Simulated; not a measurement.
CH$_{5}$FOSi$_{2}$, SMILES `OC1(F)[SiH2][SiH2]1`. The species carries charge 0 and has multiplicity 1.

```xyz
10

O    -1.106    0.903   -1.168
C    -0.224    0.730   -0.129
F     0.017    1.918    0.539
Si    1.301   -0.367   -0.531
Si   -0.352   -0.866    0.960
H    -2.000    0.985   -0.816
H     2.590    0.131    0.001
H     1.374   -0.951   -1.891
H    -1.483   -1.765    0.619
H    -0.117   -0.718    2.416
```

**Question.** What are the harmonic wavenumbers in cm⁻¹ at PBE0-D4/def2-TZVP (finite differences of forces, unscaled)? (An estimate is asked.)

**Answer.** The calculation gave: 134, 171, 321, 321, 331, 427, 473, 495, 546, 615, 620, 638, 653, 690, 887, 892, 1066, 1180, 1330, 2222, 2235, 2252, 2266, 3790.

**Question.** Is this a minimum?

**Answer.** Yes, all 24 modes are real.

**Question.** Give the ideal-gas thermochemistry at 298.15 K and 1 bar (rigid rotor, harmonic oscillator; point group C1, symmetry number 1).

**Answer.** Zero-point energy 146.9 kJ/mol; H(298) − E = 168.0 kJ/mol; entropy 340.5 J/(mol·K), of which translation 167.3, rotation 113.2, vibration 60.0; G(298) − E = 66.5 kJ/mol.

**Question.** And at 400, 500, 600, 800 and 1000 K?

**Answer.** 
```
T (K)  H − E (kJ/mol)  S (J/mol/K)  G − E (kJ/mol)
  400           181.2        378.4            29.8
  500           195.9        411.3            -9.7
  600           212.0        440.6           -52.3
  800           247.2        491.0          -145.7
 1000           285.1        533.3          -248.2
```

**Question.** Rotational constants (cm⁻¹)?

**Answer.** 0.1189, 0.09156, 0.07692.

Wall-clock times of runs on this molecule (10 atoms): PBE0-D4/def2-TZVP relaxation, 3 min; PBE0-D4/def2-TZVP vibrational analysis, 4.6 min. They ran on 4 threads (processor not recorded). The program was a development build.
